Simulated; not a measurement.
`CC([SiH3])Cl` + `C[SiH2]O` → `C[SiH2]O[SiH3]` + `CCCl`  (ligand exchange at the Si–C bond)

Gas-phase electronic energies from the program, PBE0-D4/def2-TZVP geometries. CCSD(T)/CBS adds triple-zeta CCSD(T) − MP2 to the extrapolated MP2 energy (def2 sets, frozen cores). This one scheme is used for every species. Functionals use def2-TZVPP. B3LYP here is the variant with VWN-RPA as its local correlation; programs differ in this. Each species was taken in one conformer, which may not be the lowest.

`CC([SiH3])Cl`:

```xyz
11

C     0.637   -1.275    0.067
C    -0.073   -0.143   -0.644
Si   -0.662    1.243    0.497
Cl    1.024    0.616   -1.856
H     0.986   -2.029   -0.643
H     1.500   -0.910    0.628
H    -0.049   -1.758    0.769
H    -0.914   -0.527   -1.225
H     0.512    1.813    1.204
H    -1.610    0.675    1.496
H    -1.350    2.294   -0.292
```

`C[SiH2]O`:

Z-matrix (Å, degrees):
```
C
Si 1 1.863
H 1 1.093 2 111.0
H 1 1.094 2 110.2 3 119.8
H 1 1.093 2 111.5 3 -120.7
O 2 1.652 1 112.6 3 57.7
H 2 1.492 1 108.9 3 -179.5
H 2 1.483 1 110.6 3 -59.4
H 6 0.957 2 117.7 1 68.6
```

`C[SiH2]O[SiH3]`:

Z-matrix (Å, degrees):
```
C
Si 1 1.856
H 1 1.092 2 110.9
H 1 1.093 2 110.3 3 -119.8
H 1 1.092 2 110.9 3 120.4
O 2 1.640 1 109.0 3 -60.2
H 2 1.489 1 110.7 3 179.8
H 2 1.489 1 110.7 3 59.8
Si 6 1.632 2 145.8 1 179.9
H 9 1.483 6 108.3 2 -179.8
H 9 1.487 6 110.4 2 -60.0
H 9 1.487 6 110.4 2 60.4
```

`CCCl`:

Cartesian coordinates in Å:
```
C 0.595 0.475 -0.239
C -0.483 -0.523 0.100
Cl -1.503 0.051 1.451
H 1.200 0.094 -1.067
H 1.251 0.647 0.616
H 0.163 1.430 -0.539
H -0.067 -1.479 0.417
H -1.156 -0.695 -0.739
```

Problem. Is it downhill or uphill in electronic energy at CCSD(T)/CBS, and by how much? (Best estimate.)

Solution. The program gave: Downhill: ΔE = -118.8 kJ/mol.

Problem. What do these levels give: LDA (SPW92), revPBE-D4, r2SCAN-D4, B3LYP-D4, ωB97M-V, PBE-QIDH, revPBE, CCSD/def2-SVP, CCSD(T)/def2-SVP, HF/def2-TZVPP, MP2/def2-TZVPP, MP2/def2-QZVPP? (Best estimate.)

Solution. The calculation gave: LDA (SPW92) -101.7, revPBE-D4 -103.1, r2SCAN-D4 -118.1, B3LYP-D4 -122.6, ωB97M-V -117.4, PBE-QIDH -119.0, revPBE -109.0, CCSD/def2-SVP -118.3, CCSD(T)/def2-SVP -115.0, HF/def2-TZVPP -148.8, MP2/def2-TZVPP -119.5, MP2/def2-QZVPP -120.0 kJ/mol.

Problem. What do rigid-rotor, harmonic-oscillator terms from PBE0-D4/def2-TZVP frequencies (298.15 K, 1 bar) make of the CCSD(T)/CBS value? (An estimate is asked.)

Solution. Computed: ΔZPE = +4.3 kJ/mol, ΔH = -114.3 kJ/mol, ΔS = 23 J/(mol·K), ΔG = -121.3 kJ/mol. Modes under 50 cm⁻¹ make the entropy rough.

Largest T1 diagnostic among the species: 0.011.

From r2SCAN to r2SCAN0 (25 % exact exchange), in def2-TZVPP and without D4, ΔE moves by −3.3 kJ/mol. At CCSD(T), def2-SVP lies +3.9 kJ/mol from the extrapolated value and def2-TZVPP −0.6 kJ/mol.

Wall times of runs on species here (8 to 12 atoms): revPBE-D4/def2-TZVPP single point (4 runs), 1.5 to 4.7 s each; PBE-D4/def2-TZVPP single point (4 runs), 1.9 to 6 s each; r2SCAN-D4/def2-TZVPP single point (4 runs), 3.9 to 9 s each; B97M-V/def2-TZVPP single point (4 runs), 7.5 to 19 s each; PBE0-D4/def2-TZVP relaxation (4 runs), 12 to 47 s each; PBE0-D4/def2-TZVP vibrational analysis (4 runs), 66 s to 6.1 min each. They ran on 2 to 4 threads of Arm Neoverse V1 (where recorded). Some hosts were shared, and the program was a development build.
